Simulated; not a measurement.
`c1sc(-c2sc(-c3sc(-c4sc(-c5sc(-c6sc(-c7scc8c7OCCO8)c7c6OCCO7)c6c5OCCO6)c5c4OCCO5)c4c3OCCO4)c3c2OCCO3)c2c1OCCO2` with charge -1. The state is a doublet with charge -1. Geometry r2SCAN-D4/def2-SVP, that of the neutral singlet; atoms count from 1.

```xyz
93

C    10.263   -2.800   -3.222
S     8.552   -3.016   -3.275
C     8.473   -3.512   -1.600
C     7.225   -3.843   -0.965
S     5.765   -2.930   -1.272
C     4.822   -3.887   -0.149
C     3.424   -3.637    0.063
S     2.783   -2.010    0.115
C     1.140   -2.564    0.355
C     0.051   -1.635    0.437
S     0.068   -0.154   -0.501
C    -1.462    0.387    0.164
C    -2.067    1.629   -0.197
S    -3.594    2.178    0.467
C    -3.567    3.662   -0.467
C    -4.644    4.604   -0.381
S    -6.295    4.065   -0.137
C    -6.918    5.703   -0.105
C    -8.308    6.000    0.069
S    -8.944    7.634    0.052
C   -10.570    7.091    0.285
C   -10.632    5.720    0.371
C    -9.353    5.101    0.249
O    -9.178    3.753    0.302
C   -10.402    3.048    0.110
C   -11.504    3.660    0.953
O   -11.773    4.998    0.547
C    -5.875    6.600   -0.300
C    -4.599    5.992   -0.445
O    -3.458    6.718   -0.569
C    -3.646    8.082   -0.213
C    -4.914    8.633   -0.836
O    -6.054    7.948   -0.323
C    -2.414    3.720   -1.241
C    -1.574    2.588   -1.077
O    -0.400    2.438   -1.747
C     0.039    3.658   -2.340
C    -1.114    4.344   -3.046
O    -2.126    4.717   -2.117
C    -1.947   -0.572    1.048
C    -1.100   -1.698    1.214
O    -1.379   -2.694    2.094
C    -2.387   -2.321    3.026
C    -3.548   -1.645    2.323
O    -3.121   -0.426    1.721
C     1.116   -3.952    0.423
C     2.399   -4.553    0.260
O     2.571   -5.899    0.217
C     1.445   -6.600    0.729
C     0.161   -6.039    0.148
O    -0.021   -4.685    0.544
C     5.626   -4.856    0.435
C     6.969   -4.846   -0.043
O     7.891   -5.757    0.361
C     7.521   -6.389    1.580
C     6.071   -6.836    1.534
O     5.203   -5.717    1.395
C     9.747   -3.510   -1.050
C    10.762   -3.115   -1.979
O    12.075   -3.037   -1.632
C    12.346   -3.703   -0.403
C    11.309   -3.341    0.642
O    10.019   -3.798    0.250
H    10.822   -2.459   -4.092
H   -11.395    7.798    0.351
H   -10.214    2.005    0.403
H   -10.685    3.076   -0.960
H   -11.209    3.643    2.020
H   -12.443    3.100    0.834
H    -3.700    8.181    0.889
H    -2.763    8.627   -0.576
H    -5.048    9.696   -0.589
H    -4.873    8.518   -1.936
H     0.838    3.393   -3.049
H     0.454    4.324   -1.560
H    -1.538    3.665   -3.811
H    -0.780    5.270   -3.536
H    -1.963   -1.636    3.786
H    -2.714   -3.246    3.523
H    -3.963   -2.319    1.549
H    -4.344   -1.382    3.035
H     1.575   -7.655    0.446
H     1.424   -6.523    1.833
H     0.192   -6.107   -0.957
H    -0.714   -6.595    0.515
H     8.192   -7.251    1.705
H     7.673   -5.690    2.425
H     5.788   -7.341    2.469
H     5.920   -7.533    0.688
H    13.350   -3.384   -0.087
H    12.350   -4.799   -0.561
H    11.535   -3.823    1.604
H    11.291   -2.243    0.787
```

Single mean-field runs in def2-SVP are fitted with def2-universal-jkfit. The highest occupied level of the charge -1 doublet lies above zero (up to 0.09 eV). By energy differences its removal costs 0.76 eV (vertical, to the charge 0 singlet, at PBE0-D4/def2-SVP); self-interaction error and the lack of diffuse functions both raise the level.

Estimate the Mulliken populations of the heavy atoms from the PBE0/def2-SVP orbitals of the program.


| atom | charge (e) | spin (α − β) |
| --- | --- | --- |
| C1 | -0.19 | 0.04 |
| S2 | 0.10 | 0.01 |
| C3 | -0.20 | -0.02 |
| C4 | -0.20 | 0.07 |
| S5 | 0.12 | 0.03 |
| C6 | -0.19 | 0.00 |
| C7 | -0.20 | 0.07 |
| S8 | 0.12 | 0.04 |
| C9 | -0.18 | 0.02 |
| C10 | -0.20 | 0.06 |
| S11 | 0.13 | 0.05 |
| C12 | -0.14 | 0.04 |
| C13 | -0.14 | 0.02 |
| S14 | 0.13 | 0.04 |
| C15 | -0.21 | 0.08 |
| C16 | -0.19 | 0.00 |
| S17 | 0.14 | 0.04 |
| C18 | -0.16 | 0.08 |
| C19 | -0.15 | -0.03 |
| S20 | 0.11 | 0.02 |
| C21 | -0.21 | 0.08 |
| C22 | 0.19 | -0.03 |
| C23 | 0.11 | 0.07 |
| O24 | -0.35 | 0.01 |
| C25 | 0.15 | 0.00 |
| C26 | 0.14 | 0.00 |
| O27 | -0.35 | 0.00 |
| C28 | 0.10 | -0.02 |
| C29 | 0.20 | 0.05 |
| O30 | -0.34 | 0.00 |
| C31 | 0.14 | 0.00 |
| C32 | 0.14 | 0.00 |
| O33 | -0.36 | 0.00 |
| C34 | 0.21 | -0.01 |
| C35 | 0.09 | 0.05 |
| O36 | -0.36 | 0.00 |
| C37 | 0.15 | 0.00 |
| C38 | 0.14 | 0.00 |
| O39 | -0.34 | 0.00 |
| C40 | 0.09 | 0.03 |
| C41 | 0.21 | 0.01 |
| O42 | -0.34 | 0.00 |
| C43 | 0.14 | 0.00 |
| C44 | 0.15 | 0.00 |
| O45 | -0.36 | 0.00 |
| C46 | 0.16 | 0.04 |
| C47 | 0.18 | 0.00 |
| O48 | -0.34 | 0.00 |
| C49 | 0.14 | 0.00 |
| C50 | 0.14 | 0.00 |
| O51 | -0.34 | 0.00 |
| C52 | 0.17 | 0.05 |
| C53 | 0.18 | -0.02 |
| O54 | -0.34 | 0.00 |
| C55 | 0.14 | 0.00 |
| C56 | 0.15 | 0.00 |
| O57 | -0.34 | 0.00 |
| C58 | 0.20 | 0.04 |
| C59 | 0.16 | -0.02 |
| O60 | -0.35 | 0.00 |
| C61 | 0.14 | 0.00 |
| C62 | 0.14 | 0.00 |
| O63 | -0.34 | 0.00 |
Mulliken values and Mayer orders depend strongly on the basis.

Where does the spin sit?

Summed by element: C 0.76, S 0.23, O 0.02, H -0.01, of 1 unpaired in all. Largest on single atoms: C18 0.08, C15 0.08, C21 0.08.

And the Mayer bond orders between bonded heavy atoms (over 0.3, the first 40 of 76)?

C1–S2 1.11 (1.73 Å); C1–C59 1.51 (1.38 Å); S2–C3 1.13 (1.75 Å); C3–C4 1.11 (1.44 Å); C3–C58 1.49 (1.39 Å); C4–S5 1.07 (1.75 Å); C4–C53 1.48 (1.39 Å); S5–C6 1.09 (1.75 Å); C6–C7 1.14 (1.44 Å); C6–C52 1.47 (1.39 Å); C7–S8 1.07 (1.75 Å); C7–C47 1.46 (1.39 Å); S8–C9 1.08 (1.75 Å); C9–C10 1.17 (1.43 Å); C9–C46 1.45 (1.39 Å); C10–S11 1.06 (1.75 Å); C10–C41 1.44 (1.39 Å); S11–C12 1.06 (1.75 Å); C12–C13 1.29 (1.43 Å); C12–C40 1.40 (1.39 Å); C13–S14 1.07 (1.75 Å); C13–C35 1.40 (1.39 Å); S14–C15 1.05 (1.75 Å); C15–C16 1.16 (1.43 Å); C15–C34 1.44 (1.39 Å); C16–S17 1.07 (1.75 Å); C16–C29 1.45 (1.39 Å); S17–C18 1.06 (1.75 Å); C18–C19 1.25 (1.43 Å); C18–C28 1.43 (1.39 Å); C19–S20 1.12 (1.75 Å); C19–C23 1.43 (1.39 Å); S20–C21 1.08 (1.73 Å); C21–C22 1.51 (1.38 Å); C22–C23 1.20 (1.43 Å); C22–O27 1.07 (1.36 Å); C23–O24 1.08 (1.36 Å); O24–C25 0.95 (1.43 Å); C25–C26 1.06 (1.52 Å); C26–O27 0.95 (1.42 Å).
